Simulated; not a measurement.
Values are calculated unless marked as measured or tabulated.
Hs10+, 98 electrons, occupied as [Rn] 5f12 (the NIST ground configuration). Level of theory: Dirac Kohn-Sham, PBEsol, spin-unpolarised, spherical densities, finite nucleus; open shells are shared between the two j in proportion to 2j + 1; Fermi nuclear charge, rms radius 5.97 fm (estimated from 0.836 A^(1/3) + 0.57 fm) (a radial shooting solver on a logarithmic mesh with Libxc functionals).

Normalised radial functions P(r) = r R(r) (large component), r in bohr:

```
   r/bohr * 5d5/2, o 6p1/2, + 5f7/2 (the largest magnitude, 1.39, reaches the edge; | marks zero, & curves that meet)
0.0004661                             &
0.0006217                             &
0.0008358                             &o
 0.001115                             &o
 0.001499                             &o
 0.001999                             &o
 0.002688                             & o
 0.003585                             & o
 0.004819                             & o
 0.006428                             &  o
 0.008642                             &   o
  0.01153                             +*   o
   0.0155                             +*   o
  0.02067                             + *  o
  0.02779                             +  o*
  0.03706                             |&     *
  0.04983                          o  | +       *
  0.06646                       o     |  +        *
  0.08936                       o     |     +   *
   0.1192                             o  *      +
   0.1602                    *        |       o     +
   0.2137            *                |       o    +
    0.285                   *      o  |    +
   0.3832                o    +       |        *
   0.5111         +            o      |                         *
   0.6872    +                        |          o               *
   0.9166         +                   |               *      o
    1.232                  +          |     *            o
    1.644                         +   |*       o
     2.21                            +* o
    2.947                             &
    3.963                             &
```

5d5/2: eigenvalue -364.38 eV, 2 radial nodes at r = 0.128, 0.337 bohr, <r> = 0.643 bohr, 90 % of the charge inside 0.926 bohr. 6p1/2: eigenvalue -217.54 eV, 4 radial nodes at r = 0.0386, 0.117, 0.269, 0.581 bohr, <r> = 1.05 bohr, 90 % of the charge inside 1.47 bohr. 5f7/2: eigenvalue -194.14 eV, 1 radial node at r = 0.323 bohr, <r> = 0.771 bohr, 90 % of the charge inside 1.16 bohr.

Timing: the calculation behind this needed 0.15 s of wall time on one thread (processor not recorded).
